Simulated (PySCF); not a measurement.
Isomers of C2H7FOSi2.

All values: PBE0/6-31G (PySCF) at PBE0-D3(BJ)/def2-SVP geometries, gas phase, one conformer each.

Task: Rank by the highest IAO charge on any atom, highest value first.
A. `[F:1]/[CH:2]=[CH:3]\[SiH2:4][O:5][SiH3:6]` with C2–C3–Si4–O5 164°, C3–Si4–O5–Si6 -76°
B. `[OH:1][Si@H:2]1[CH2:3][Si@H:4]([F:5])[CH2:6]1` with H–O1–Si2–C3 177°
C. `[OH:1][Si@H:2]1[CH2:3][Si@@H:4]([F:5])[CH2:6]1` with H–O1–Si2–C3 -49°, O1–Si2–C3–Si4 96°, Si2–C3–Si4–F5 -90°, C3–Si4–C6–Si2 -20°, O1–Si2–C6–Si4 -96°
D. `[OH:1][Si@@H:2]1[CH2:3][SiH2:4][C@@H:5]1[F:6]` with H–O1–Si2–C3 115°, O1–Si2–C3–Si4 -87°, Si2–C3–Si4–C5 -18°, C3–Si4–C5–F6 134°, O1–Si2–C5–Si4 94°

Result: B (+1.090 e), C (+1.068 e), D (+0.994 e), A (+0.865 e).

Task: Rank by LUMO energy, highest first.
A. `[OH:1][Si@H:2]1[CH2:3][Si@H:4]([F:5])[CH2:6]1` with H–O1–Si2–C3 177°
B. `[OH:1][Si@H:2]1[CH2:3][Si@@H:4]([F:5])[CH2:6]1` with H–O1–Si2–C3 -49°, O1–Si2–C3–Si4 96°, Si2–C3–Si4–F5 -90°, C3–Si4–C6–Si2 -20°, O1–Si2–C6–Si4 -96°
C. `[F:1]/[CH:2]=[CH:3]/[SiH2:4][O:5][SiH3:6]` with C2–C3–Si4–O5 2°, C3–Si4–O5–Si6 133°
D. `[F:1]/[CH:2]=[CH:3]\[SiH2:4][O:5][SiH3:6]` with C2–C3–Si4–O5 164°, C3–Si4–O5–Si6 -76°

Result: B (0.41 eV), A (0.25 eV), C (0.11 eV), D (-0.21 eV).

All values together:

```
                  SMILES  μ (D)  HOMO (eV)  LUMO (eV)  lowest IAO charge (e)  highest IAO charge (e)  lowest Hirshfeld charge (e)  highest Hirshfeld charge (e)
     F/C=C\[SiH2]O[SiH3]   1.91      -7.67      -0.21             -0.803 (O)             +0.865 (Si)                   -0.364 (O)                   +0.401 (Si)
   O[Si@H]1C[Si@@H](F)C1   2.61      -8.05       0.41             -0.861 (C)             +1.068 (Si)                   -0.328 (O)                   +0.420 (Si)
O[Si@@H]1C[SiH2][C@@H]1F   2.34      -7.61       0.11             -0.817 (C)             +0.994 (Si)                   -0.330 (O)                   +0.401 (Si)
    O[Si@H]1C[Si@H](F)C1   2.54      -7.91       0.25             -0.873 (C)             +1.090 (Si)                   -0.331 (O)                   +0.431 (Si)
     F/C=C/[SiH2]O[SiH3]   1.63      -7.55       0.11             -0.807 (O)             +0.876 (Si)                   -0.360 (O)                   +0.409 (Si)
```

Conformers: `[F:1]/[CH:2]=[CH:3]\[SiH2:4][O:5][SiH3:6]` with C2–C3–Si4–O5 164°, C3–Si4–O5–Si6 -76°; `[OH:1][Si@H:2]1[CH2:3][Si@@H:4]([F:5])[CH2:6]1` with H–O1–Si2–C3 -49°, O1–Si2–C3–Si4 96°, Si2–C3–Si4–F5 -90°, C3–Si4–C6–Si2 -20°, O1–Si2–C6–Si4 -96°; `[OH:1][Si@@H:2]1[CH2:3][SiH2:4][C@@H:5]1[F:6]` with H–O1–Si2–C3 115°, O1–Si2–C3–Si4 -87°, Si2–C3–Si4–C5 -18°, C3–Si4–C5–F6 134°, O1–Si2–C5–Si4 94°; `[OH:1][Si@H:2]1[CH2:3][Si@H:4]([F:5])[CH2:6]1` with H–O1–Si2–C3 177°; `[F:1]/[CH:2]=[CH:3]/[SiH2:4][O:5][SiH3:6]` with C2–C3–Si4–O5 2°, C3–Si4–O5–Si6 133°.

Time and hardware: 5 timed runs behind this (PBE0/6-31G NMR shielding; inputs of 13 atoms) took 6.5 to 13 s of wall time each (median 6.9 s), on one thread of various Arm Neoverse processors. The hosts were shared with other jobs, which can slow a run.
